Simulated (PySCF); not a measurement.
C2H6AlF (SMILES [CH3][Al]([CH3])[F]), singlet, at a GFN2-xTB geometry (such geometries of metal compounds can be far from the true shape), atoms displaced at random by about 0.08 Å a coordinate.

Input for PySCF:
```python
from pyscf import gto, scf, dft

mol = gto.Mole()
mol.atom = '''
    Al   -0.002429   -0.001082    0.042685
    C     1.738034   -0.181013   -0.770697
    H     2.097673   -1.258985   -0.527649
    H     2.636523    0.413693   -0.327707
    H     1.779242    0.019682   -1.699990
    C    -0.772906   -0.573636    1.783651
    H    -1.366000   -1.344128    1.779721
    H    -1.199335    0.312737    2.199220
    H     0.028559   -0.871002    2.381664
    F    -0.979551    0.750182   -0.971802
'''
mol.basis = '6-31g'
mol.charge = 0
mol.spin = 0
mol.verbose = 4
mol.build()

mf = dft.RKS(mol)
mf.xc = 'b3lyp'
mf.kernel()
g = mf.nuc_grad_method()
grad = g.kernel()
```

### Question
What does this run give for the number of basis functions, total energy, HOMO-LUMO gap, nuclear repulsion energy, Mulliken (on the basis functions themselves) charges in atom order?

### Answer

```json
{
 "number_of_basis_functions": "52",
 "total_energy": "-422.0890 Eh",
 "HOMO-LUMO gap": "7.11 eV",
 "nuclear_repulsion_energy": "155.7400 Eh",
 "Mulliken (on the basis functions themselves) charges in atom order": "Al1 1.11, C2 -0.79, H3 0.14, H4 0.15, H5 0.19, C6 -0.80, H7 0.18, H8 0.18, H9 0.16, F10 -0.53"
}
```
